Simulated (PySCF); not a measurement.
Molfile (atoms numbered from 1):
```
C2H9FOSi3
     RDKit          3D

 16 15  0  0  0  0  0  0  0  0999 V2000
   -2.0942    0.0118    1.6403 F   0  0  0  0  0  0  0  0  0  0  0  0
   -1.9134   -0.0363    0.2853 C   0  0  0  0  0  0  0  0  0  0  0  0
   -3.5496   -0.1187   -0.6665 Si  0  0  0  0  0  4  0  0  0  0  0  0
   -0.6673   -0.0214   -0.1724 C   0  0  0  0  0  0  0  0  0  0  0  0
    0.8568    0.0633    0.9301 Si  0  0  0  0  0  4  0  0  0  0  0  0
    2.1159    0.0608   -0.0928 O   0  0  0  0  0  0  0  0  0  0  0  0
    3.6393    0.0798   -0.6334 Si  0  0  0  0  0  4  0  0  0  0  0  0
   -4.3322    1.0728   -0.3361 H   0  0  0  0  0  0  0  0  0  0  0  0
   -3.2189   -0.1658   -2.0900 H   0  0  0  0  0  0  0  0  0  0  0  0
   -4.2682   -1.3206   -0.2420 H   0  0  0  0  0  0  0  0  0  0  0  0
   -0.5493   -0.0598   -1.2450 H   0  0  0  0  0  0  0  0  0  0  0  0
    0.9030    1.3107    1.6935 H   0  0  0  0  0  0  0  0  0  0  0  0
    0.9709   -1.1205    1.7822 H   0  0  0  0  0  0  0  0  0  0  0  0
    4.3255   -1.0885   -0.0851 H   0  0  0  0  0  0  0  0  0  0  0  0
    4.2612    1.3221   -0.1789 H   0  0  0  0  0  0  0  0  0  0  0  0
    3.5127    0.0192   -2.0875 H   0  0  0  0  0  0  0  0  0  0  0  0
  1  2  1  0
  2  3  1  0
  2  4  2  0
  4  5  1  0
  5  6  1  0
  6  7  1  0
  3  8  1  0
  3  9  1  0
  3 10  1  0
  4 11  1  0
  5 12  1  0
  5 13  1  0
  7 14  1  0
  7 15  1  0
  7 16  1  0
M  END
```

A single conformation, rapidly exchanging positions averaged, non-relativistic Hamiltonian, isolated molecule. Coordinates at the GFN2-xTB level; PBE0/pcSseg-1 with gauge-including orbitals; PySCF 2.14.0 with density-fitted response routines.

Chemical shifts δ = σref − σ; 13C (σ = 186.93 ppm) and 1H (σ = 31.72 ppm) and 29Si (σ = 349.16 ppm) against TMS; 19F (σ = 170.95 ppm) vs CFCl3; 17O (σ = 336.08 ppm) against H2O, all at this level.

```
      atoms  nucleus  count  Hirshfeld charge  δ (ppm)
    H12/H13       1H      2             -0.08     5.59
         F1      19F      1             -0.09    -70.2
         C2      13C      1              0.00    185.6
        H11       1H      1              0.05     5.83
        Si7     29Si      1              0.40        ?
        Si5     29Si      1              0.40    -37.4
         O6      17O      1             -0.30        ?
H14/H15/H16       1H      3             -0.08     5.17
        Si3     29Si      1              0.32    -79.7
  H8/H9/H10       1H      3             -0.07        ?
         C4      13C      1             -0.17    130.6
```

**Question.** Complete the table.

**Answer.** 
- H8/H9/H10: 4.18 ppm, hydrogen on a silicon bonded to C
- Si7: -43.1 ppm, silicon bonded to O, 3 H
- O6: 3.6 ppm, oxygen bonded to 2 Si

Shifts are as computed. Against solution values, carbons near 30 ppm lie about +3 ppm off and those near 130 ppm about +5 ppm. Of 1309 compounds with measured shifts, 239 miss one by over three times the rms of a fit or turn the order of signals round; such compounds aren't used in these exercises. Unscaled 19F shifts against computed CFCl3 carry errors that often reach 10 to 50 ppm. Experimental scales use liquid or dissolved standards, which lie at an offset from isolated H2O (liquid H2O: subtract about 36 ppm).

Run time: the PBE0/pcSseg-1 NMR shielding run behind this (16 atoms in its input) needed 30 s of wall time on one thread of Arm Neoverse V2, with a peak memory of 0.82 GiB. The host was shared, so the time is rough.
